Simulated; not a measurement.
Reactions of `N[SiH](O)[SiH2][SiH3]`.

Computed with an electronic-structure code on PBE0-D4/def2-TZVP structures; ΔE is electronic, products minus reactants. CCSD(T)/CBS adds triple-zeta CCSD(T) − MP2 to the extrapolated MP2 energy (def2 sets, frozen cores). This one scheme is used for every species. Each species was taken in one conformer, which may not be the lowest.

Q: Order these by ΔE at CCSD(T)/CBS, lowest first. (Estimate.)
A. `N[SiH](O)[SiH2][SiH3]` + H–F → `N[SiH](F)[SiH2][SiH3]` + H₂O
B. `N[SiH](O)[SiH2][SiH3]` + CH₃OH → `CO[SiH](N)O` + disilane
C. `N[SiH](O)[SiH2][SiH3]` + NH₃ → `N[SiH2][SiH](N)O` + SiH₄
D. `N[SiH](O)[SiH2][SiH3]` + `N[SiH](F)S` → `N[Si@H](F)S[Si@@H](N)O` + disilane
E. `N[SiH](O)[SiH2][SiH3]` + `N[SiH](O)O` → `N[Si@H](O)O[Si@@H](N)O` + disilane

A: E (-144.0 kJ/mol), B (-119.9 kJ/mol), D (-85.3 kJ/mol), A (-46.6 kJ/mol), C (-25.1 kJ/mol).

Largest T1 diagnostic: 0.013, for `N[SiH](F)[SiH2][SiH3]`.

Wall-clock times of runs on species here: PBE0-D4/def2-TZVP vibrational analysis (10 runs), 0.8 s to 2.9 min each. They ran on 2 to 4 threads of various AMD EPYC and Arm Neoverse processors (where recorded). Some shared hosts; development build.
